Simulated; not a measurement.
Values are calculated unless marked as measured or tabulated.
Species: Eu+. Configuration: [Xe] 4f7 6s1. Code: a radial shooting solver on a logarithmic mesh with Libxc functionals. Model: scalar-relativistic Kohn-Sham, BLYP, spin-polarised, spherical densities, point nucleus; open shells are filled with parallel spins first (spin-orbit coupling, left out, can overturn this in heavy ions).

Normalised radial functions P(r) = r R(r), r in bohr:

```
   r/bohr * 5p down (the largest magnitude, 0.894, reaches the edge; | marks zero)
 0.002333                             *
 0.002716                             *
 0.003162                             *
 0.003681                             *
 0.004285                             *
 0.004989                             *
 0.005808                             |*
 0.006761                             |*
 0.007871                             |*
 0.009237                             |*
  0.01075                             |*
  0.01252                             | *
  0.01457                             | *
  0.01697                             |  *
  0.01975                             |  *
  0.02299                             |   *
  0.02677                             |    *
  0.03116                             |    *
  0.03628                             |     *
  0.04223                             |     *
  0.04956                             |     *
   0.0577                             |     *
  0.06717                             |    *
  0.07819                             |  *
  0.09103                             |*
    0.106                           * |
   0.1234                        *    |
   0.1436                      *      |
   0.1672                    *        |
   0.1946                    *        |
   0.2284                       *     |
   0.2659                           * |
   0.3096                             |  *
   0.3604                             |        *
   0.4195                             |            *
   0.4884                             |            *
   0.5686                             |          *
   0.6619                             |   *
   0.7706                         *   |
   0.8971                *            |
    1.044         *                   |
    1.226    *                        |
    1.427  *                          |
    1.661    *                        |
    1.934       *                     |
    2.251            *                |
    2.621                 *           |
    3.051                      *      |
    3.552                         *   |
    4.135                           * |
    4.814                            *|
    5.649                             *
    6.576                             *
    7.656                             *
    8.912                             *
    10.38                             *
    12.08                             *
```

5p down: eigenvalue -28.195 eV, 3 radial nodes at r = 0.0965, 0.284, 0.720 bohr, <r> = 1.66 bohr, 90 % of the charge inside 2.44 bohr.

Time and hardware: the calculation behind this took 0.39 s on one thread (processor not recorded).
